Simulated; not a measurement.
Start from `ICCI` and change one atom or group to get `CC(I)CI`.

PBE0-D4/def2-TZVP geometries, multiplicity 1. Each molecule was computed in one conformer, which needn't be the lowest.

Elements past krypton have def2 core potentials.

```json
{"property": "HOMO energy (PBE/def2-TZVPP) / eV", "`ICCI`": "-6.34"}
{"property": "LUMO energy (PBE/def2-TZVPP) / eV", "`ICCI`": "-2.36"}
{"property": "size of the dipole moment (PBE/def2-TZVPP) / D", "`ICCI`": "0.00"}
{"property": "LUMO energy (PBE0/def2-TZVPP) / eV", "`ICCI`": "-1.48"}
{"property": "LUMO energy (B3LYP/def2-TZVPP) / eV", "`ICCI`": "-1.69"}
{"property": "HOMO–LUMO gap (B3LYP/def2-TZVPP) / eV", "`ICCI`": "5.55"}
```

Question: What does the change do to each property? (An estimate is asked.)

Answer: the program gave:
```csv
property,`CC(I)CI`,shift
HOMO energy (PBE/def2-TZVPP) / eV,-6.30,0.04
LUMO energy (PBE/def2-TZVPP) / eV,-2.41,-0.05
size of the dipole moment (PBE/def2-TZVPP) / D,0.59,0.59
LUMO energy (PBE0/def2-TZVPP) / eV,-1.54,-0.06
LUMO energy (B3LYP/def2-TZVPP) / eV,-1.75,-0.06
HOMO–LUMO gap (B3LYP/def2-TZVPP) / eV,5.44,-0.11
```

With PBE0 the HOMO rises by 0.05 eV and the LUMO falls by 0.06 eV, so the gap narrows by about 0.11 eV. PBE moves the HOMO by 0.04 eV and ωB97M-V by 0.07 eV. The zero-point energy changes by 73.8 kJ/mol with +9 modes.

B3LYP here is the variant with VWN-RPA as its local correlation; programs differ in this.

Spin–orbit coupling is left out; it splits and shifts lone-pair levels of the heavy atoms by tenths of an eV.

Positive LUMOs are unbound, so they and the gaps depend on the basis.

Wall times of runs on species here (8 to 11 atoms): PBE0-D4/def2-TZVPP single point (2 runs), 1.7 to 3.2 s each on 2 to 4 threads, plus one NVIDIA H100 GPU for one of the runs; PBE0-D4/def2-TZVP vibrational analysis (2 runs), 33 s to 2.3 min each on 2 to 4 threads, plus one NVIDIA H100 GPU for one of the runs. They ran on AMD EPYC 7R13 or Intel Xeon 6975P-C. The hosts and some GPUs were shared with other jobs. The program was a development build.
